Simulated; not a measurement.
Relaxation of C3H10Si (drawn as CC[SiH2]C). Method: PBE0/def2-TZVP, restricted as run.

Input:
```yaml
crystal:
  periodic: [false, false, false]
  atoms:
    - { symbol: C, position_ang: [-0.7807, 0.4385, 0.3882] }
    - { symbol: Si, position_ang: [0.6293, -0.4825, -0.4319] }
    - { symbol: C, position_ang: [2.2549, 0.1746, 0.2074] }
    - { symbol: C, position_ang: [-2.1257, -0.0722, -0.1103] }
    - { symbol: H, position_ang: [-0.6847, 1.5207, 0.1592] }
    - { symbol: H, position_ang: [-0.712, 0.2963, 1.4873] }
    - { symbol: H, position_ang: [0.5618, -0.2877, -1.8877] }
    - { symbol: H, position_ang: [0.5254, -1.9159, -0.1217] }
    - { symbol: H, position_ang: [2.306, 0.0283, 1.3059] }
    - { symbol: H, position_ang: [3.09, -0.3706, -0.2781] }
    - { symbol: H, position_ang: [2.3334, 1.2563, -0.026] }
    - { symbol: H, position_ang: [-2.2136, 0.0774, -1.2077] }
    - { symbol: H, position_ang: [-2.943, 0.4886, 0.3899] }
    - { symbol: H, position_ang: [-2.241, -1.1518, 0.1255] }
basis:
  gaussian: { orbitals: def2-TZVP }
hamiltonian:
  xc: pbe0
magnetization:
  spin_polarized: false
relax:
  f_tol: 0.004
  max_steps: 150
  escape_saddle: false
```

Output:

```
[...]
integrals: 0.10 GiB planned
1248 factors; their error is unknown
mean field: 0.93 GiB planned
mean field evaluation 1: about -11135.1445 eV, gradient 6.9e1 eV
mean field evaluation 2: about -11130.1803 eV, gradient 7.8e1 eV
mean field evaluation 4: about -11146.1508 eV, gradient 3.1e0 eV
mean field evaluation 8: about -11146.1925 eV, gradient 6.3e-2 eV
mean field -11146.19254174 eV, -409.6150207482 hartree, gradient 3.1e-5 eV, S^2 0.000000; 0 other end points of the search recorded, 0 dependent functions left out
the calculation of the forces begins
reference -11146.19257674 eV, -409.6150220344 hartree; 21, 21 occupied and 169, 169 virtual orbitals, 1248 factors
relax step   1: F+E_penalty+E_count = -11146.19254174 eV  Δ(F+E_penalty+E_count) = +0.000e0 eV  max|allowed force component| = 5.833e-1 eV/Å  Δτ_max = 0.0000 Å  (25 SCF iters, accepted)
these checks for a lower state are left out or cut short: starts, cluster_reference, orbital_swaps, neighbouring_geometries, increment
integrals: 0.10 GiB planned
1248 factors; their error is unknown
mean field: 0.92 GiB planned
mean field evaluation 16: about -11146.2303 eV, gradient 4.0e0 eV
mean field -11146.27372585 eV, -409.6180042093 hartree, gradient 2.2e-5 eV, S^2 0.000000; 0 other end points of the search recorded, 0 dependent functions left out
the calculation of the forces begins
reference -11146.27376086 eV, -409.6180054959 hartree; 21, 21 occupied and 169, 169 virtual orbitals, 1248 factors
relax step   2: F+E_penalty+E_count = -11146.27372585 eV  Δ(F+E_penalty+E_count) = -8.118e-2 eV  max|allowed force component| = 1.609e-1 eV/Å  Δτ_max = 0.0852 Å  (28 SCF iters, accepted)
these checks for a lower state are left out or cut short: starts, cluster_reference, orbital_swaps, neighbouring_geometries, increment
integrals: 0.10 GiB planned
1248 factors; their error is unknown
mean field: 0.93 GiB planned
mean field -11146.28003856 eV, -409.6182361971 hartree, gradient 2.1e-5 eV, S^2 0.000000; 0 other end points of the search recorded, 0 dependent functions left out
the calculation of the forces begins
reference -11146.28007346 eV, -409.6182374797 hartree; 21, 21 occupied and 169, 169 virtual orbitals, 1248 factors
relax step   3: F+E_penalty+E_count = -11146.28003856 eV  Δ(F+E_penalty+E_count) = -6.313e-3 eV  max|allowed force component| = 4.212e-2 eV/Å  Δτ_max = 0.0209 Å  (29 SCF iters, accepted)
these checks for a lower state are left out or cut short: starts, cluster_reference, orbital_swaps, neighbouring_geometries, increment
integrals: 0.10 GiB planned
1248 factors; their error is unknown
mean field: 0.93 GiB planned
mean field evaluation 32: about -11146.2799 eV, gradient 4.1e-1 eV
mean field -11146.28016167 eV, -409.6182407214 hartree, gradient 2.1e-5 eV, S^2 0.000000; 0 other end points of the search recorded, 0 dependent functions left out
the calculation of the forces begins
reference -11146.28019657 eV, -409.6182420039 hartree; 21, 21 occupied and 169, 169 virtual orbitals, 1248 factors
relax step   4: F+E_penalty+E_count = -11146.28016167 eV  Δ(F+E_penalty+E_count) = -1.231e-4 eV  max|allowed force component| = 1.880e-2 eV/Å  Δτ_max = 0.0018 Å  (30 SCF iters, accepted)
these checks for a lower state are left out or cut short: starts, cluster_reference, orbital_swaps, neighbouring_geometries, increment
integrals: 0.10 GiB planned
1248 factors; their error is unknown
mean field: 0.92 GiB planned
mean field -11146.28017180 eV, -409.6182410936 hartree, gradient 2.1e-5 eV, S^2 0.000000; 0 other end points of the search recorded, 0 dependent functions left out
the calculation of the forces begins
reference -11146.28020670 eV, -409.6182423762 hartree; 21, 21 occupied and 169, 169 virtual orbitals, 1248 factors
relax step   5: F+E_penalty+E_count = -11146.28017180 eV  Δ(F+E_penalty+E_count) = -1.013e-5 eV  max|allowed force component| = 1.474e-2 eV/Å  Δτ_max = 0.0052 Å  (30 SCF iters, accepted)
these checks for a lower state are left out or cut short: starts, cluster_reference, orbital_swaps, neighbouring_geometries, increment
integrals: 0.10 GiB planned
1248 factors; their error is unknown
mean field: 0.93 GiB planned
mean field -11146.28019260 eV, -409.6182418582 hartree, gradient 2.1e-5 eV, S^2 0.000000; 0 other end points of the search recorded, 0 dependent functions left out
the calculation of the forces begins
reference -11146.28022750 eV, -409.6182431407 hartree; 21, 21 occupied and 169, 169 virtual orbitals, 1248 factors
relax step   6: F+E_penalty+E_count = -11146.28019260 eV  Δ(F+E_penalty+E_count) = -2.081e-5 eV  max|allowed force component| = 1.478e-3 eV/Å  Δτ_max = 0.0028 Å  (30 SCF iters, accepted)
integrals: 0.10 GiB planned
1248 factors; their error is unknown
mean field: 0.93 GiB planned
mean field evaluation 64: about -11146.2799 eV, gradient 4.1e-1 eV
mean field -11146.28019260 eV, -409.6182418582 hartree, gradient 2.1e-5 eV, S^2 0.000000; 1 other end points of the search recorded, 0 dependent functions left out
the calculation of the forces begins
reference -11146.28022750 eV, -409.6182431407 hartree; 21, 21 occupied and 169, 169 virtual orbitals, 1248 factors
Total energy: -11146.28022750 eV, -409.6182431407 hartree
Atom 0 at    -0.804517     0.425841     0.376058 Å, force    -0.001478    -0.000993    -0.000956 eV/Å
Atom 1 at     0.647679    -0.465324    -0.415699 Å, force    -0.001317     0.000197     0.000145 eV/Å
Atom 2 at     2.292262     0.176863     0.210244 Å, force    -0.000679     0.000401     0.000355 eV/Å
Atom 3 at    -2.167110    -0.065506    -0.104988 Å, force    -0.000000     0.001248     0.001164 eV/Å
Atom 4 at    -0.695979     1.498271     0.177272 Å, force     0.000548     0.000618     0.000312 eV/Å
Atom 5 at    -0.722435     0.312685     1.463192 Å, force     0.000532     0.000348     0.000607 eV/Å
Atom 6 at     0.575000    -0.298924    -1.897359 Å, force     0.000381    -0.000143     0.000082 eV/Å
Atom 7 at     0.538659    -1.926763    -0.131803 Å, force     0.000388     0.000069    -0.000135 eV/Å
Atom 8 at     2.378997     0.042919     1.291363 Å, force     0.000296    -0.000179    -0.000009 eV/Å
Atom 9 at     3.122651    -0.353430    -0.261599 Å, force     0.000490    -0.000237    -0.000207 eV/Å
Atom 10 at     2.405751     1.241521    -0.008635 Å, force     0.000295    -0.000035    -0.000171 eV/Å
Atom 11 at    -2.279336     0.064578    -1.184569 Å, force     0.000006    -0.000313    -0.000502 eV/Å
Atom 12 at    -2.985556     0.475678     0.377113 Å, force     0.000538    -0.000456    -0.000408 eV/Å
Atom 13 at    -2.305969    -1.128409     0.109408 Å, force     0.000000    -0.000526    -0.000277 eV/Å
Dipole moment:     0.012971     0.132667     0.122586 e Å
```

Vibrations at the relaxed geometry, end of the output:

```
Atom 6 at     0.575000    -0.298924    -1.897358 Å, force     0.000381    -0.000143     0.000080 eV/Å
Atom 7 at     0.538659    -1.926763    -0.131803 Å, force     0.000387     0.000068    -0.000135 eV/Å
Atom 8 at     2.378997     0.042919     1.291363 Å, force     0.000295    -0.000179    -0.000006 eV/Å
Atom 9 at     3.122651    -0.353430    -0.261599 Å, force     0.000491    -0.000238    -0.000207 eV/Å
Atom 10 at     2.405751     1.241521    -0.008635 Å, force     0.000294    -0.000035    -0.000170 eV/Å
Atom 11 at    -2.279336     0.064578    -1.184568 Å, force     0.000006    -0.000312    -0.000505 eV/Å
Atom 12 at    -2.985556     0.475678     0.377113 Å, force     0.000539    -0.000457    -0.000409 eV/Å
Atom 13 at    -2.305969    -1.128409     0.109408 Å, force     0.000000    -0.000525    -0.000277 eV/Å
Dipole moment:     0.012971     0.132667     0.122586 e Å
Vibrations: 76.95 147.04 155.54 210.68 287.83 465.38 568.86 630.08 717.30 744.92 771.26 880.65 901.62 954.64 985.11 989.26 1050.40 1259.51 1261.92 1276.42 1406.20 1444.10 1451.98 1452.49 1493.34 1497.86 2190.74 2193.28 3037.11 3042.18 3050.44 3076.71 3109.79 3116.50 3133.38 3136.39 cm⁻¹, zero-point energy 3.233996 eV
```

Outcome: the intended bonds are there; minimum. Another start of this set ends 12.7 kcal/mol lower at this level (C[SiH](C)C; C3v). Bonds are judged by distance (1.2 times the sum of covalent radii, 1.32 for bridging hydrogen, 1.5 where pieces are held stiffly; atoms across a flat four-ring of two O, N, S or halogen bridges, and doubly bridged s-block atoms, are not joined).
